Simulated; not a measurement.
## What each rung costs, and what it gives

Saddle point of CH₇FSSi, closed shell (CH₅FSi ([CH3][SiH2][F]) + H₂S → CH₆SSi ([CH3][SiH2][SH]) + HF; bonds formed: Si1–S7, F2–H6; bonds broken: Si1–F2, H6–S7), PBE0-D4/def2-TZVP structure:

```xyz
11
angstrom
Si -0.4047 0.1200 -0.4536
F 1.4845 0.3742 -0.7286
H -0.4907 0.2390 -1.9317
H -1.8026 0.5087 -0.0672
C -0.1637 -1.5555 0.3167
H 1.4031 1.2725 0.1345
S 0.3630 1.8799 1.0662
H -0.0817 -1.4680 1.4034
H -1.0420 -2.1718 0.1066
H 0.7297 -2.0531 -0.0591
H 0.0052 2.8543 0.2129
```

Barriers are electronic and count from the start structure reached by relaxing down the imaginary mode.

Basis: as named in each row; cores frozen in the correlated methods. B3LYP uses VWN-RPA correlation. Extrapolation: Hartree–Fock as exp(−7.88 √X), correlation as X^−2.97.

Times are rough, for one single point on 4 threads of a shared host (Arm Neoverse V2).

The estimate by CCSD(T) at an estimated basis limit (MP2 extrapolated from triple and quadruple zeta, plus CCSD(T) − MP2 in triple zeta) is 2.049 eV.

```tsv
method	basis	time (s)	barrier (eV)	method less estimate
HF	STO-3G	under 1	2.734	0.685
PBE-D4	STO-3G	under 1	0.392	-1.658
SPW92	def2-SVP	under 1	1.099	-0.950
B3LYP-D4	6-31G	under 1	1.632	-0.417
PBE-D4	def2-SVP	under 1	1.435	-0.614
PBE0-D4	def2-SVP	under 1	1.669	-0.380
SPW92	def2-TZVPP	under 1	1.221	-0.828
BLYP-D4	def2-TZVPP	2	1.791	-0.258
PBE-D4	def2-TZVPP	2	1.533	-0.516
B3LYP-D4	def2-TZVPP	2	1.967	-0.082
BHLYP-D4	def2-TZVPP	2	2.244	0.195
CAM-B3LYP-D4	def2-TZVPP	2	2.044	-0.006
PBE0-D4	def2-TZVPP	2	1.775	-0.274
CCSD(T)	def2-SVP	2	2.128	0.079
wB97M-V	def2-SVP	3	1.820	-0.229
r2SCAN-D4	def2-TZVPP	3	1.760	-0.289
r2SCAN0-D4	def2-TZVPP	4	1.918	-0.131
RPA on PBE	def2-TZVPP	4	2.069	0.020
B2PLYP	def2-TZVPP	4	2.048	-0.001
PBE-QIDH	def2-TZVPP	4	1.957	-0.093
wB97X-V	def2-TZVPP	6	1.998	-0.051
wB97M-V	def2-TZVPP	6	1.941	-0.108
B97M-V	def2-TZVPP	8	1.991	-0.058
MP2	def2-QZVPP	16	1.976	-0.073
CCSD(T)	def2-TZVPP	81	2.085	0.036
```

All methods are single points on the PBE0-D4 structures.

T1 diagnostic: at most 0.013.

Labels in which every atom is bracketed show which atoms are joined, not bond orders.
